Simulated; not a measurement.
Steps of a relaxation of `COB(N)S` with RKS PBE0-D4/def2-TZVP.

```sh
$ dft run in.yaml --threads 4 --pin off --events-out ev --progress --plain --max-ram 10444MiB
```

```yaml
crystal:
  periodic: [false, false, false]
  atoms:
    - {symbol: C, position_ang: [-0.094927, 1.465071, -0.821843]}
    - {symbol: O, position_ang: [0.022935, 0.062065, -0.838739]}
    - {symbol: B, position_ang: [0.087010, -0.729974, 0.286848]}
    - {symbol: N, position_ang: [0.373043, -2.103202, 0.111688]}
    - {symbol: S, position_ang: [-0.122895, -0.110160, 2.025140]}
    - {symbol: H, position_ang: [0.586756, 1.937044, -0.078058]}
    - {symbol: H, position_ang: [0.164444, 1.850925, -1.829631]}
    - {symbol: H, position_ang: [-1.137553, 1.790734, -0.594115]}
    - {symbol: H, position_ang: [0.346552, -2.786841, 0.864135]}
    - {symbol: H, position_ang: [0.588189, -2.485547, -0.808229]}
    - {symbol: H, position_ang: [-0.748154, 1.052884, 1.703303]}
basis:
  gaussian: {orbitals: def2-TZVP}
hamiltonian: {xc: pbe0, dispersion: d4}
relax: {f_tol: 0.005, max_steps: 150}
```

Positions (Å) and forces (eV/Å) along the path, 12 of 16 steps:

```xyz
11
step=1 energy=-16179.2768 eV
C    -0.095    1.465   -0.822   -0.073    0.510    0.053
O     0.023    0.062   -0.839    0.017   -0.058    0.379
B     0.087   -0.730    0.287    0.062   -0.020   -0.188
N     0.373   -2.103    0.112    0.012   -0.163   -0.058
S    -0.123   -0.110    2.025   -0.220    0.291   -0.422
H     0.587    1.937   -0.078   -0.335   -0.309   -0.410
H     0.164    1.851   -1.830   -0.122   -0.290    0.538
H    -1.138    1.791   -0.594    0.548   -0.254   -0.116
H     0.347   -2.787    0.864    0.021    0.454   -0.478
H     0.588   -2.486   -0.808   -0.145    0.239    0.580
H    -0.748    1.053    1.703    0.236   -0.399    0.121
11
step=3 energy=-16179.3226 eV
C    -0.096    1.457   -0.811   -0.028    0.013   -0.013
O     0.033    0.060   -0.836    0.000   -0.030    0.014
B     0.073   -0.726    0.279    0.096    0.058    0.012
N     0.372   -2.085    0.108   -0.035   -0.017    0.005
S    -0.163   -0.118    2.003   -0.052    0.004   -0.033
H     0.582    1.916   -0.086    0.024    0.006    0.010
H     0.152    1.832   -1.805    0.000    0.003   -0.021
H    -1.123    1.758   -0.578   -0.019    0.005    0.011
H     0.347   -2.757    0.851    0.004   -0.016    0.016
H     0.593   -2.462   -0.796   -0.005   -0.004   -0.016
H    -0.704    1.069    1.691    0.016   -0.022    0.015
11
step=4 energy=-16179.3225 eV rejected
C    -0.088    1.459   -0.814    0.022   -0.057    0.029
O     0.039    0.061   -0.839    0.034   -0.003   -0.044
B     0.065   -0.728    0.273    0.005    0.059    0.020
N     0.367   -2.088    0.106   -0.010    0.035    0.012
S    -0.231   -0.134    1.991    0.014   -0.088    0.097
H     0.631    1.915   -0.125   -0.022    0.009   -0.011
H     0.110    1.825   -1.820   -0.011    0.025   -0.021
H    -1.101    1.759   -0.528   -0.023    0.034    0.007
H     0.365   -2.755    0.853   -0.010   -0.014    0.002
H     0.614   -2.459   -0.795   -0.008    0.000    0.005
H    -0.706    1.088    1.718    0.011    0.000   -0.096
11
step=5 energy=-16179.3243 eV
C    -0.095    1.459   -0.811   -0.004   -0.029   -0.005
O     0.046    0.062   -0.834    0.050    0.015   -0.013
B     0.087   -0.723    0.280   -0.078   -0.007    0.021
N     0.370   -2.086    0.109    0.019    0.005    0.000
S    -0.196   -0.130    2.000    0.005    0.006    0.000
H     0.592    1.923   -0.098    0.023    0.021    0.015
H     0.133    1.832   -1.809    0.000    0.011   -0.027
H    -1.120    1.751   -0.561   -0.031    0.008    0.013
H     0.346   -2.757    0.852    0.005   -0.019    0.018
H     0.592   -2.462   -0.795    0.003   -0.012   -0.023
H    -0.692    1.075    1.688    0.009    0.001    0.002
11
step=7 energy=-16179.3269 eV
C    -0.090    1.459   -0.807    0.007    0.005   -0.014
O     0.107    0.070   -0.830   -0.012   -0.022    0.038
B     0.079   -0.728    0.278    0.011    0.017   -0.028
N     0.360   -2.092    0.107    0.009   -0.016    0.009
S    -0.279   -0.148    1.989   -0.004   -0.016   -0.002
H     0.609    1.955   -0.126    0.006    0.005    0.006
H     0.084    1.835   -1.815   -0.004   -0.001   -0.004
H    -1.114    1.717   -0.516   -0.005   -0.009    0.001
H     0.344   -2.763    0.852   -0.012    0.005    0.003
H     0.604   -2.468   -0.792    0.000    0.021   -0.008
H    -0.638    1.104    1.680    0.004    0.011   -0.002
11
step=8 energy=-16179.3269 eV
C    -0.090    1.461   -0.808    0.001   -0.009    0.008
O     0.107    0.072   -0.826   -0.006   -0.038    0.017
B     0.079   -0.729    0.280    0.005    0.056   -0.027
N     0.361   -2.092    0.107    0.011   -0.027    0.009
S    -0.280   -0.151    1.991   -0.006   -0.008   -0.001
H     0.609    1.959   -0.129    0.009    0.007    0.009
H     0.084    1.833   -1.818   -0.003    0.001   -0.009
H    -1.114    1.719   -0.518   -0.004   -0.009    0.002
H     0.344   -2.763    0.851   -0.011    0.001    0.001
H     0.604   -2.467   -0.793    0.000    0.019   -0.009
H    -0.637    1.102    1.682    0.005    0.008    0.001
11
step=10 energy=-16179.3276 eV
C    -0.090    1.458   -0.807   -0.007    0.000    0.004
O     0.138    0.074   -0.819   -0.001    0.002    0.011
B     0.079   -0.729    0.284    0.009   -0.003   -0.018
N     0.363   -2.091    0.109    0.000    0.003   -0.015
S    -0.336   -0.161    1.984   -0.011    0.033   -0.003
H     0.609    1.977   -0.141   -0.006   -0.003   -0.005
H     0.061    1.828   -1.822    0.000   -0.003    0.007
H    -1.116    1.694   -0.503    0.013   -0.002   -0.002
H     0.330   -2.772    0.844    0.000    0.006    0.005
H     0.613   -2.456   -0.794   -0.003   -0.003    0.006
H    -0.585    1.122    1.687    0.006   -0.028    0.009
11
step=11 energy=-16179.3276 eV rejected
C    -0.090    1.458   -0.807   -0.003    0.004   -0.001
O     0.148    0.076   -0.819    0.010   -0.002    0.022
B     0.083   -0.728    0.283   -0.040    0.008   -0.021
N     0.362   -2.092    0.108    0.014   -0.004   -0.001
S    -0.351   -0.164    1.981    0.003    0.041   -0.016
H     0.609    1.982   -0.145   -0.007   -0.004   -0.005
H     0.055    1.828   -1.823    0.000   -0.005    0.010
H    -1.116    1.689   -0.498    0.012   -0.005   -0.002
H     0.331   -2.770    0.846    0.000    0.004    0.000
H     0.610   -2.460   -0.794    0.001    0.002    0.004
H    -0.576    1.124    1.687    0.010   -0.040    0.012
11
step=12 energy=-16179.3277 eV
C    -0.090    1.458   -0.807   -0.002   -0.001    0.002
O     0.143    0.075   -0.819    0.000    0.006   -0.003
B     0.079   -0.729    0.282    0.001   -0.002    0.002
N     0.362   -2.092    0.108    0.001   -0.002   -0.006
S    -0.344   -0.163    1.982   -0.004    0.011   -0.002
H     0.607    1.979   -0.142   -0.002   -0.001   -0.002
H     0.059    1.829   -1.822    0.000   -0.002    0.002
H    -1.116    1.691   -0.502    0.004   -0.001   -0.001
H     0.331   -2.770    0.846    0.000    0.003    0.001
H     0.612   -2.459   -0.793   -0.001   -0.001    0.002
H    -0.578    1.123    1.687    0.003   -0.010    0.005
11
step=13 energy=-16179.3278 eV
C    -0.090    1.458   -0.807   -0.001    0.000   -0.001
O     0.153    0.077   -0.818    0.000    0.003   -0.001
B     0.079   -0.729    0.281    0.001    0.003    0.009
N     0.362   -2.092    0.107   -0.001   -0.003    0.002
S    -0.360   -0.166    1.978   -0.002    0.018   -0.012
H     0.605    1.985   -0.144   -0.001   -0.001   -0.001
H     0.055    1.829   -1.822    0.000   -0.001    0.001
H    -1.118    1.684   -0.500    0.002    0.000    0.000
H     0.330   -2.769    0.846    0.001    0.000   -0.002
H     0.612   -2.461   -0.793    0.000    0.001    0.000
H    -0.561    1.127    1.691    0.004   -0.020    0.005
11
step=14 energy=-16179.3278 eV
C    -0.091    1.458   -0.807    0.001   -0.002    0.000
O     0.155    0.077   -0.818    0.005    0.006   -0.005
B     0.080   -0.729    0.281   -0.012   -0.006    0.009
N     0.361   -2.092    0.107    0.002    0.000    0.004
S    -0.365   -0.168    1.977    0.002    0.007   -0.005
H     0.603    1.987   -0.144    0.001    0.001    0.000
H     0.054    1.829   -1.822    0.000    0.001   -0.001
H    -1.118    1.682   -0.500   -0.002    0.000    0.001
H     0.329   -2.768    0.847    0.002   -0.001   -0.002
H     0.613   -2.461   -0.793   -0.001    0.000   -0.001
H    -0.554    1.128    1.692    0.001   -0.007    0.002
11
step=16 energy=-16179.3278 eV
C    -0.091    1.458   -0.807    0.000    0.001    0.000
O     0.158    0.078   -0.817    0.000   -0.001    0.001
B     0.079   -0.729    0.282    0.000    0.000   -0.001
N     0.361   -2.092    0.107    0.000    0.000    0.001
S    -0.369   -0.168    1.977    0.000   -0.001    0.000
H     0.602    1.988   -0.144    0.000    0.000    0.000
H     0.053    1.828   -1.822    0.000    0.000    0.000
H    -1.119    1.681   -0.501    0.000    0.000    0.000
H     0.330   -2.769    0.846    0.000    0.000    0.000
H     0.612   -2.460   -0.793    0.000    0.000    0.000
H    -0.551    1.128    1.693    0.000    0.000    0.000
```

Run time 54 s (4 threads of an Arm Neoverse V1 on a shared host); peak host memory 0.47 GiB.
